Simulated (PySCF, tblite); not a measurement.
Isomers of C5H10F2O2Si, one GFN2-xTB conformer each. Single-point energies are computed at PBE0/pcSseg-1 (PySCF, gas phase, no added dispersion term), electronic only.

Question: Rank them by PBE0/pcSseg-1 energy, lowest first (kJ/mol).
A. `[CH3:1][CH2:2][C@:3]1([CH:4]([F:5])[F:6])[CH2:7][O:8][SiH2:9][O:10]1` with C1–C2–C3–C4 -64°, C2–C3–C4–F5 -55°, C2–C3–C7–O8 -97°, C3–C7–O8–Si9 -19°, C7–O8–Si9–O10 8°, O8–Si9–O10–C3 7°
B. `[F:1][CH:2]([F:3])[O:4][CH2:5][O:6][SiH:7]1[CH2:8][CH2:9][CH2:10]1` with F1–C2–O4–C5 -156°, C2–O4–C5–O6 62°, O4–C5–O6–Si7 55°, C5–O6–Si7–C8 179°, O6–Si7–C8–C9 -130°, Si7–C8–C9–C10 16°, C8–C9–C10–Si7 -16°, O6–Si7–C10–C9 118°

Answer: A (0.0), B (117.2).

As drawn, the higher has a four-membered ring and an Si–C bond, which the lower lacks. GFN2-xTB itself gives, in the same order: 0.0, 240.6. Both levels put the same isomer lowest.

Q: Which frontier levels, dipoles and rotational constants go with these structures?

A: 
```tsv
SMILES	HOMO (eV, PBE0/pcSseg-1)	LUMO (eV)	dipole (D)	A, B, C (MHz)
CC[C@]1(C(F)F)CO[SiH2]O1	-8.20	0.37	1.78	1566, 985.4, 786.4
FC(F)OCO[SiH]1CCC1	-7.98	0.46	2.59	2833, 502.9, 479.8
```

Q: What happens when harmonic zero-point energies from GFN2-xTB frequencies are added?

A: 
```csv
SMILES,ZPE (kJ/mol),electronic (kJ/mol),with ZPE (kJ/mol)
CC[C@]1(C(F)F)CO[SiH2]O1,388.4,0.0,0.0
FC(F)OCO[SiH]1CCC1,390.1,117.2,118.9
```

The zero-point energies span 1.7 kJ/mol. The order is unchanged.

Wall-clock times with 20 atoms in the input: PBE0/pcSseg-1 NMR shielding in PySCF (2 runs), 69 s to 2.2 min each. They ran on one thread of Intel Xeon Platinum 8259CL or Intel Xeon at 2.5 GHz. Each time covers all that its run computed. The hosts were shared with other jobs, which can slow a run.
